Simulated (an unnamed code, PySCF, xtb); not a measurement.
Breaking the B1–H2 bond in BH5OSi (SMILES BO[SiH3]) (multiplicity 1 held, fragments rigid). Energies count from the point at 1.194 Å.
Geometry at that point (charge 0, multiplicity 1):
```xyz
8

B     -0.35531     0.16771     1.74611
H     -1.12198     0.72283     2.47444
H      0.51570    -0.54224     2.16560
O     -0.48933     0.35731     0.41765
Si     0.33066    -0.20123    -0.91476
H      0.86264     0.96822    -1.64325
H     -0.62978    -0.93425    -1.76420
H      1.43536    -1.09434    -0.49777
```

| level | energy at R = 3.822 Å (kJ/mol) | cost |
|---|---|---|
| GFN2-xTB | 502.8 | - |
| R-HF/3-21G | 767.3 | - |
| R-HF/6-31G* | 761.3 | - |
| U-HF/6-31G* | 373.4 | - |
| R-HF/cc-pV(T+d)Z | 705.2 | - |
| R-PBE/cc-pV(T+d)Z | 523.9 | ×1 |
| U-PBE/cc-pV(T+d)Z | 435.5 | - |
| R-r2SCAN/cc-pV(T+d)Z | 558.1 | ×2 |
| U-r2SCAN/cc-pV(T+d)Z | 432.4 | - |
| R-B3LYP/6-31G* | 592.8 | - |
| U-B3LYP/6-31G* | 459.3 | - |
| R-B3LYP/cc-pV(T+d)Z | 568.3 | ×1 |
| U-B3LYP/cc-pV(T+d)Z | 451.2 | - |
| R-wB97X-V/cc-pV(T+d)Z | 652.0 | ×3 |
| U-wB97X-V/cc-pV(T+d)Z | 458.9 | - |
| R-MP2/6-31G* | 588.6 | - |
| R-MP2/cc-pV(T+d)Z | 601.9 | - |
| R-SCS-MP2/cc-pV(T+d)Z | 584.3 | - |
| R-CCSD/cc-pV(T+d)Z | 495.2 | - |
| R-CCSD(T)/cc-pV(T+d)Z | 407.2 | ×10 |
| CASSCF(2,2)/cc-pV(T+d)Z | 404.3 | - |
| SC-NEVPT2 on CASSCF(2,2)/cc-pV(T+d)Z | 438.5 | - |
| FIC-NEVPT4(SD) on CASSCF(2,2)/cc-pV(T+d)Z | 451.4 | - |
| FIC-MRCISD on CASSCF(2,2)/cc-pV(T+d)Z | 445.2 | - |
| FIC-MRCISD+Q on CASSCF(2,2)/cc-pV(T+d)Z | 452.4 | - |

The rows run from 373.4 (U-HF/6-31G*) to 767.3 kJ/mol (R-HF/3-21G). In cc-pV(T+d)Z the value moves R-HF 705.2, R-MP2 601.9, R-CCSD 495.2, R-CCSD(T) 407.2, a shift of -298.1 from R-HF to R-CCSD(T). With the bond stretched this far, coupled cluster on a closed-shell reference breaks down: R-CCSD ends too high and R-CCSD(T) drops too low (the multireference FIC-MRCISD+Q gives 452.4), so both values reflect a failure of the method and are not the bond's true energy. The 4 U-functionals in cc-pV(T+d)Z without D3 or D4 span 26.5, from U-r2SCAN to U-wB97X-V.

Restricted levels (R-, RO-) in cc, def2 and unpolarised 6-31G sets keep to the state of the molecule at rest. Unrestricted levels (U-) break spin symmetry where that is lower. Active spaces are followed from a long bond inwards. Curves can end on different states.

Correlated levels freeze the cores. Rows in 3-21G, 6-31G* carry no dispersion term and start afresh at each structure (6-31G* with six Cartesian d functions). MP2/6-31G* freezes PySCF's default core.

Doubts at one or more of the structures used: a restricted determinant that unrestricted orbitals would lower (R-HF/3-21G, R-HF/6-31G*, R-HF/cc-pV(T+d)Z, R-PBE/cc-pV(T+d)Z, R-r2SCAN/cc-pV(T+d)Z, R-B3LYP/6-31G*, R-B3LYP/cc-pV(T+d)Z, R-wB97X-V/cc-pV(T+d)Z, R-MP2/6-31G*, R-MP2/cc-pV(T+d)Z, R-SCS-MP2/cc-pV(T+d)Z, R-CCSD/cc-pV(T+d)Z, R-CCSD(T)/cc-pV(T+d)Z); a spin-contaminated determinant (U-HF/6-31G*, U-PBE/cc-pV(T+d)Z, U-r2SCAN/cc-pV(T+d)Z, U-B3LYP/6-31G*, U-B3LYP/cc-pV(T+d)Z, U-wB97X-V/cc-pV(T+d)Z); other coupled-cluster roots lie near (R-CCSD/cc-pV(T+d)Z, R-CCSD(T)/cc-pV(T+d)Z); T1 above 0.05 (R-CCSD/cc-pV(T+d)Z, R-CCSD(T)/cc-pV(T+d)Z).

The values were computed with the unnamed code with Gaussian orbitals; PySCF for 3-21G rows, 6-31G* rows; xtb for the GFN methods. Each number belongs to the level named beside it. The GFN methods have no spin term and hold the electronic entropy of 300 K.

Costs are rough ratios of core time to R-PBE/cc-pV(T+d)Z (about 6 s over the structures, on one shared machine); a dash marks a level with no comparable run of its own.
